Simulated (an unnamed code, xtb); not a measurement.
# Relative energy of two structures of C2HF2In

Structure X: a singlet given by its coordinates. Structure Y: a singlet given by its coordinates. Both are isolated molecules in the gas phase, relaxed with PBE0-D4/def2-SVP.

X (Å):

```tsv
atom	x (Å)	y (Å)	z (Å)
C	-0.3232	-0.9417	-0.9667
C	-0.1151	-0.2151	0.1396
F	-1.5660	-0.9448	-1.4987
F	-1.0448	0.5105	0.7610
In	1.3272	-2.1605	-1.9720
H	0.8651	-0.1654	0.6257
```

Close contacts (Å): C1–C2 1.34, C1–F3 1.35, C1–In5 2.28, C2–F4 1.33, C2–H6 1.10.

Y (Å):

```xyz
6

C    -0.0355   -1.1940   -0.8724
C    -0.0568   -0.3514    0.1499
F     0.4240   -2.4301   -0.9057
F    -0.4998   -0.9041   -2.0858
In   -0.9316    1.7007   -0.1787
H     0.3662   -0.7526    1.0770
```

Close contacts (Å): C1–C2 1.32, C1–F3 1.32, C1–F4 1.33, C2–In5 2.25, C2–H6 1.10.

Problem. Estimate E(Y) − E(X) at the level CCSD(T)/def2-SVP + ΔMP2/def2-TZVPP.

Solution. Calculated at CCSD(T)/def2-SVP + ΔMP2/def2-TZVPP: E(Y) − E(X) = −53.0 kJ/mol, so structure Y lies lower.

The same difference at several levels:

```json
{"level": "PBE0-D4/def2-SVP", "geometry": "PBE0-D4/def2-SVP", "E(Y) − E(X) (kJ/mol)": "−65.0", "departure from the last row (kJ/mol)": "−12.0", "job, with rough time for the two": "optimisation, 41 s"}
{"level": "HF/def2-SVP", "geometry": "PBE0-D4/def2-SVP", "E(Y) − E(X) (kJ/mol)": "−64.0", "departure from the last row (kJ/mol)": "−11.0", "job, with rough time for the two": "part of the CCSD(T) run"}
{"level": "MP2/def2-SVP", "geometry": "PBE0-D4/def2-SVP", "E(Y) − E(X) (kJ/mol)": "−69.9", "departure from the last row (kJ/mol)": "−16.9", "job, with rough time for the two": "part of the CCSD(T) run"}
{"level": "CCSD(T)/def2-SVP", "geometry": "PBE0-D4/def2-SVP", "E(Y) − E(X) (kJ/mol)": "−62.3", "departure from the last row (kJ/mol)": "−9.3", "job, with rough time for the two": "single point"}
{"level": "CCSD(T)/def2-SVP + ΔMP2/def2-TZVPP", "geometry": "PBE0-D4/def2-SVP", "E(Y) − E(X) (kJ/mol)": "−53.0", "departure from the last row (kJ/mol)": "", "job, with rough time for the two": "single point, 26 s"}
```

None of the levels shown reverses the order. The largest departure from CCSD(T)/def2-SVP + ΔMP2/def2-TZVPP is that of MP2/def2-SVP, 16.9 kJ/mol. Levels run at GFN2-xTB geometries aren't shown. The last row adds to CCSD(T) the change of the MP2 difference between the two basis sets, here +9.3 kJ/mol.

With harmonic frequencies from PBE0-D4/def2-SVP (ideal gas, rigid rotor, one conformer each, 298.15 K, 1 atm): the zero-point term adds +0.2 kJ/mol; ΔH is −53.7 and ΔG −51.6 kJ/mol.

The correlated steps freeze 8 core orbitals; the filled d shell of In is correlated, in a basis made for valence electrons. Atoms past krypton carry core potentials in the def2 sets and no spin–orbit term is included. Run with the unnamed code; the last row on 2 threads of Arm Neoverse V1 on a shared host.
